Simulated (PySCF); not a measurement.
Here is a job for PySCF.
```python
from pyscf import gto, scf, dft

mol = gto.M(
    atom='''
Si   -1.14690000    0.11660000   -0.01720000
Si    1.14690000   -0.11660000    0.01720000
H    -1.78900000   -0.78290000   -0.98080000
H    -1.56870000    1.47340000   -0.37910000
H    -1.76070000   -0.17030000    1.28310000
H     1.56870000   -1.47340000    0.37910000
H     1.78900000    0.78290000    0.98080000
H     1.76070000    0.17030000   -1.28310000
''',
    basis='def2-svp',
    spin=2,
    verbose=4,
)

mf = dft.UKS(mol)
mf.xc = 'o3lyp'
mf.kernel()
```

Task: What does this run give for the nuclear repulsion energy, <S^2>, total energy, number of basis functions, dipole moment?

Result: 
* **nuclear repulsion energy**: 91.8892 Eh
* **<S^2>**: 2.004
* **total energy**: -582.1142 Eh
* **number of basis functions**: 66
* **dipole moment**: 0.00 D

These values belong to the state on which the SCF converged, which isn't shown to be the lowest.
